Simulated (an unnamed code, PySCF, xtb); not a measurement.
Energy difference R1 → P1 + P2, each structure at its B3LYP-D3(BJ)/def2-SVP stationary point, reached from a drawn start (curvature not checked).
R1, C6H12Pt (SMILES C=C.C=C.C=C.[Pt]) (charge 0, multiplicity 1):
```
atom    x (Å)    y (Å)    z (Å)
----  -------  -------  -------
Pt     0.0000   0.0000   0.0000
C      2.1012  -0.6988   0.0017
C      2.1009   0.6998   0.0009
H      2.2914  -1.2507   0.9264
H      2.2925  -1.2518  -0.9220
H      2.2919   1.2517  -0.9236
H      2.2908   1.2529   0.9249
C     -0.4453   2.1691  -0.0015
C     -1.6564   1.4695  -0.0020
H     -0.0630   2.6109   0.9228
H     -0.0615   2.6099  -0.9256
H     -2.2294   1.3576  -0.9266
H     -2.2309   1.3587   0.9218
C     -1.6558  -1.4702   0.0005
C     -0.4444  -2.1693   0.0004
H     -2.2294  -1.3589   0.9248
H     -2.2297  -1.3593  -0.9237
H     -0.0613  -2.6106  -0.9239
H     -0.0611  -2.6104   0.9246
```
P1, C4H8Pt (SMILES C=C.C=C.[Pt]) (charge 0, multiplicity 1):
```xyz
13

Pt     0.0000     0.0009    -0.0001
C      2.0038    -0.4826     0.6362
C      2.0694     0.4942    -0.3608
H      2.1005    -0.2129     1.6931
H      2.1911    -1.5360     0.4028
H      2.3093     0.2254    -1.3948
H      2.2189     1.5483    -0.1044
C     -2.0713     0.4932     0.3500
C     -2.0019    -0.5048    -0.6255
H     -2.3101     0.2460     1.3897
H     -2.2251     1.5408     0.0707
H     -2.0999    -0.2588    -1.6880
H     -2.1847    -1.5536    -0.3690
```
P2: C2H4 (SMILES C=C), charge 0, multiplicity 1.

```json
[
 {"level": "GFN2-xTB", "reaction energy (kJ/mol)": "104.4"},
 {"level": "HF/def2-TZVPPD", "reaction energy (kJ/mol)": "17.4"},
 {"level": "HF/def2-QZVPPD", "reaction energy (kJ/mol)": "17.1"},
 {"level": "SVWN5/def2-TZVPPD", "reaction energy (kJ/mol)": "138.5"},
 {"level": "PBE-D3(BJ)/def2-TZVPPD", "reaction energy (kJ/mol)": "93.4"},
 {"level": "PBE-D4/def2-TZVPPD", "reaction energy (kJ/mol)": "93.6"},
 {"level": "BLYP/def2-TZVPPD", "reaction energy (kJ/mol)": "29.3"},
 {"level": "BLYP-D3(BJ)/def2-TZVPPD", "reaction energy (kJ/mol)": "63.6"},
 {"level": "r2SCAN/def2-TZVPPD", "reaction energy (kJ/mol)": "91.7"},
 {"level": "r2SCAN-D4/def2-TZVPPD", "reaction energy (kJ/mol)": "96.6"},
 {"level": "B3LYP-D4/def2-TZVPPD", "reaction energy (kJ/mol)": "70.1"},
 {"level": "PBE0/def2-TZVPPD", "reaction energy (kJ/mol)": "85.6"},
 {"level": "PBE0-D3(BJ)/def2-TZVPPD", "reaction energy (kJ/mol)": "100.9"},
 {"level": "M06-2X/def2-TZVPPD", "reaction energy (kJ/mol)": "67.4"},
 {"level": "wB97X-V/def2-TZVPPD", "reaction energy (kJ/mol)": "98.0"},
 {"level": "MP2/def2-SVPD", "reaction energy (kJ/mol)": "130.0"},
 {"level": "MP2/CBS(def2-TZVPPD, def2-QZVPPD)", "reaction energy (kJ/mol)": "134.4"},
 {"level": "SCS-MP2/def2-SVPD", "reaction energy (kJ/mol)": "96.7"},
 {"level": "CCSD(T)/def2-SVPD", "reaction energy (kJ/mol)": "90.9"},
 {"level": "MP2/CBS(def2-TZVPPD, def2-QZVPPD) + ΔCCSD(T)/def2-SVPD", "reaction energy (kJ/mol)": "95.2"}
]
```

P less R. No zero-point or thermal terms; singlets are restricted closed shells; no spin–orbit coupling. One arrangement of each flexible species, with no search for the lowest. No counterpoise correction. The spin states of the d-block species are the ones drawn and need not be the lowest.

Correlated levels freeze the cores. CBS: X⁻³ extrapolation of the correlation energy, Hartree–Fock from the larger set.

Codes used: the unnamed code with Gaussian orbitals; PySCF for M06-2X and the D3/D4 terms; xtb for the GFN methods. All values are computed, each at the level named. Elements past Kr take the def2 small-core potentials, without spin–orbit coupling.
